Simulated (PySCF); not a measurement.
Highest harmonic wavenumber (cm⁻¹) of eight silicon and germanium compounds: PBE-D3(BJ) beside B3LYP-D3(BJ), computed with PySCF for isolated molecules in the bases named; differences from unrounded values. The eight are the first of their class met in an unordered collection, after screening for sound electronic states; none was chosen by its value. Each level has its own optimised geometry.

```
molecule                                                       basis  B3LYP-D3(BJ)  PBE-D3(BJ)  difference
----------------------------------------------------------  --------  ------------  ----------  ----------
C₂H₉NSi₂, SMILES [SiH3]N1C[SiH2]C1                          def2-SVP          3061        3001         -60
C3H5NOSi, SMILES N#CC[SiH2]C=O                              def2-SVP          3109        3048         -61
Si(H)(Cl)2(vinyl) (C₂H₄Cl₂Si), SMILES C=C[SiH](Cl)Cl        def2-SVP          3209        3145         -63
Si(H)(Cl)(Me)2 (C₂H₇ClSi), SMILES C[SiH](C)Cl               def2-SVP          3132         ___         ___
N-methyl-N-silylethenamine (C₃H₉NSi), SMILES C=CN(C)[SiH3]  def2-SVP          3251        3192         -58
ClH5OSi2, SMILES [SiH3][Si@@H](Cl)O                         def2-SVP          3852         ___         ___
Si(F)(Me)3 (C3H9FSi), SMILES C[Si](C)(C)F                   def2-SVP          3123        3078         -45
CH9NO2Si2, SMILES CN[SiH2]O[SiH2]O                          def2-SVP          3869         ___         ___
```

Question: Complete the blanks. (The exact figures need the calculation; the answer reports its results.)

Answer: 
- CH9NO2Si2, SMILES CN[SiH2]O[SiH2]O, PBE-D3(BJ): 3758
- CH9NO2Si2, SMILES CN[SiH2]O[SiH2]O, difference: -110
- Si(H)(Cl)(Me)2 (C₂H₇ClSi), SMILES C[SiH](C)Cl, PBE-D3(BJ): 3087
- Si(H)(Cl)(Me)2 (C₂H₇ClSi), SMILES C[SiH](C)Cl, difference: -45
- ClH5OSi2, SMILES [SiH3][Si@@H](Cl)O, PBE-D3(BJ): 3742
- ClH5OSi2, SMILES [SiH3][Si@@H](Cl)O, difference: -110

PBE-D3(BJ) lies below B3LYP-D3(BJ) in 8 and above it in 0 of the eight; the mean signed difference is -69 and the largest -110 cm⁻¹.
